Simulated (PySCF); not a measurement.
Ge(H)(Me)2(OH) (C₂H₈GeO), SMILES [CH3][GeH]([CH3])[OH]. Atoms are numbered in the order given.

```xyz
12

Ge    -0.2768     0.0397     0.0000
C      0.3363    -0.8923     1.6157
C      0.3363    -0.8923    -1.6157
O      0.3259     1.7362     0.0000
H     -1.8077     0.2216     0.0000
H      1.4339    -0.9829     1.6194
H      0.0259    -0.3431     2.5170
H     -0.0929    -1.9059     1.6560
H      0.0259    -0.3431    -2.5170
H      1.4339    -0.9829    -1.6194
H     -0.0929    -1.9059    -1.6560
H      1.2900     1.7905     0.0000
```
Charge 0, spin multiplicity 1.

Geometry optimised at B3LYP-D3(BJ)/def2-SVP. The values are those of a single conformer.

Two levels are set side by side: PBE/pcSseg-1 (PySCF) and PBE0/pcSseg-1 (PySCF). GIAO shifts against GeH4 (⁷³Ge), H2O (¹⁷O), TMS (¹H), TMS (¹³C) at the same level; non-relativistic, no solvent, atoms listed together averaged. Differences are taken from unrounded values.

```json
[
 {"quantity": "δ(⁷³Ge) of Ge1 (ppm)", "PBE0": "388.1"},
 {"quantity": "δ(¹³C) of C2, C3 (ppm)", "PBE0": "4.4"},
 {"quantity": "δ(¹⁷O) of O4 (ppm)", "PBE0": "23.0"},
 {"quantity": "δ(¹H) of H5 (ppm)", "PBE0": "5.36"},
 {"quantity": "δ(¹H) of H12 (ppm)", "PBE0": "-0.05"}
]
```

**Question.** What does PBE give, and how far is it from PBE0? (An estimate is asked for; the answer gives what the named calculation found.)

**Answer.** 
| quantity | PBE | PBE minus PBE0 |
|---|---|---|
| δ(⁷³Ge) of Ge1 (ppm) | 417.9 | 29.8 |
| δ(¹³C) of C2, C3 (ppm) | 5.8 | 1.4 |
| δ(¹⁷O) of O4 (ppm) | 37.2 | 14.2 |
| δ(¹H) of H5 (ppm) | 5.54 | 0.18 |
| δ(¹H) of H12 (ppm) | -0.11 | -0.06 |

Rough cost on one machine, each run with all the roots and properties that it gave: PBE0 against PBE within a factor of 2.
